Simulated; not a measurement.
Minus the highest occupied eigenvalue as an estimate of the ionisation energy, Po40+ to Po59+. The LB94 potential has the -1/r tail that LDA and GGA lack but no energy functional. All-electron calculation, non-relativistic Kohn-Sham, LB94 model potential, spin-polarised, spherical densities, point nucleus; open shells are filled with parallel spins first (spin-orbit coupling, left out, can overturn this in heavy ions); relativity is left out, which matters for an element this heavy. Program: a radial shooting solver on a logarithmic mesh with Libxc functionals.

| species | configuration | HOMO | -e(HOMO) (eV) | <r> (bohr) | IE, NIST (eV) | kind |
|---|---|---|---|---|---|---|
| Po40+ | [Kr] 4d8 | 4d down | 1993.4 | 0.365 | 1986 | theory |
| Po41+ | [Kr] 4d7 | 4d down | 2055.5 | 0.362 | 2052 | theory |
| Po42+ | [Kr] 4d6 | 4d down | 2118.1 | 0.359 | 2115 | theory |
| Po43+ | [Kr] 4d5 | 4d up | 2190.7 | 0.358 | 2177 | theory |
| Po44+ | [Kr] 4d4 | 4d up | 2254.8 | 0.355 | 2281 | theory |
| Po45+ | [Kr] 4d3 | 4d up | 2319.3 | 0.353 | 2345 | theory |
| Po46+ | [Kr] 4d2 | 4d up | 2384.5 | 0.351 | 2414 | theory |
| Po47+ | [Kr] 4d1 | 4d up | 2450.1 | 0.348 | 2480 | theory |
| Po48+ | [Kr] | 4p | 2698.4 | 0.360 | 2740 | theory |
| Po49+ | [Ar] 3d10 4s2 4p5 | 4p down | 2762.6 | 0.358 | 2803 | theory |
| Po50+ | [Ar] 3d10 4s2 4p4 | 4p down | 2827.2 | 0.356 | 2873 | theory |
| Po51+ | [Ar] 3d10 4s2 4p3 | 4p up | 2898.5 | 0.355 | 2938 | theory |
| Po52+ | [Ar] 3d10 4s2 4p2 | 4p up | 2964.1 | 0.353 | 3194 | theory |
| Po53+ | [Ar] 3d10 4s2 4p1 | 4p up | 3030.0 | 0.351 | 3268 | theory |
| Po54+ | [Ar] 3d10 4s2 | 4s | 3196.7 | 0.355 | 3450 | theory |
| Po55+ | [Ar] 3d10 4s1 | 4s up | 3264.3 | 0.353 | 3524 | semi-emp. |
| Po56+ | [Ar] 3d10 | 3d | 5784.5 | 0.152 | 5785 | theory |
| Po57+ | [Ar] 3d9 | 3d down | 5932.9 | 0.151 | 5930 | theory |
| Po58+ | [Ar] 3d8 | 3d down | 6082.4 | 0.150 | 6084 | theory |
| Po59+ | [Ar] 3d7 | 3d down | 6232.9 | 0.149 | 6248 | theory |

Reference values: NIST Atomic Spectra Database (exp. = measured, semi-emp. = semi-empirical, theory = theoretical value adopted there). Relativity is left out here, which matters for elements this heavy. Open shells are spherical and high-spin; term and fine-structure splittings are not resolved. For the highly charged ions the gap to NIST does not measure LB94 alone. Relativity, which these runs lack, binds the s electron of Po55+ more strongly by about 150 eV (Dirac minus Schroedinger energy of a one-electron ion with the same level; inner penetration adds to it), while NIST minus -e(HOMO) is 259.86 eV. Steps in the NIST column where removal passes from j = l + 1/2 to j = l - 1/2 have no counterpart in these runs.

Run times: 20 timed runs behind this took 0.07 to 0.12 s of wall time each (median 0.1 s), on one thread (processor not recorded).
